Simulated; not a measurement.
`F/C(Cl)=C\[SiH3]` and `F/C(S)=C\[SiH3]` differ in one atom or group.

PBE0-D4/def2-TZVP geometries, multiplicity 1. Each molecule was computed in one conformer, which needn't be the lowest.

```tsv
property	`F/C(Cl)=C\[SiH3]`
LUMO energy (ωB97M-V/def2-TZVPP) / eV	1.27
LUMO energy (PBE0/def2-TZVPP) / eV	-0.80
size of the dipole moment (ωB97M-V/def2-TZVPP) / D	0.99
HOMO–LUMO gap (PBE0/def2-TZVPP) / eV	6.92
HOMO energy (B3LYP/def2-TZVPP) / eV	-7.49
HOMO–LUMO gap (ωB97M-V/def2-TZVPP) / eV	11.16
```

Task: Give the same properties after the change, and the shifts. (Best estimate.)

Result: The calculation gave: 
```csv
property,`F/C(S)=C\[SiH3]`,shift
LUMO energy (ωB97M-V/def2-TZVPP) / eV,1.42,0.15
LUMO energy (PBE0/def2-TZVPP) / eV,-0.65,0.15
size of the dipole moment (ωB97M-V/def2-TZVPP) / D,1.00,0.01
HOMO–LUMO gap (PBE0/def2-TZVPP) / eV,6.44,-0.48
HOMO energy (B3LYP/def2-TZVPP) / eV,-6.86,0.63
HOMO–LUMO gap (ωB97M-V/def2-TZVPP) / eV,10.62,-0.54
```

With PBE0 the HOMO rises by 0.64 eV and the LUMO rises by 0.15 eV, so the gap narrows by about 0.49 eV. PBE moves the HOMO by 0.56 eV and ωB97M-V by 0.69 eV. Dipoles are sizes alone; their direction can turn.

B3LYP here is the variant with VWN-RPA as its local correlation; programs differ in this.

Positive LUMOs are unbound, so they and the gaps depend on the basis.

Wall times of runs on species here (9 to 10 atoms): PBE0-D4/def2-TZVPP single point (2 runs), 2.1 to 3.4 s each; B97M-V/def2-TZVPP single point, 9.5 s; PBE0-D4/def2-TZVP relaxation (2 runs), 20 to 93 s each; PBE0-D4/def2-TZVP vibrational analysis, 2.9 min. They ran on 4 threads of Arm Neoverse V2 (where recorded). Some hosts were shared, so the times are rough. The program was a development build.
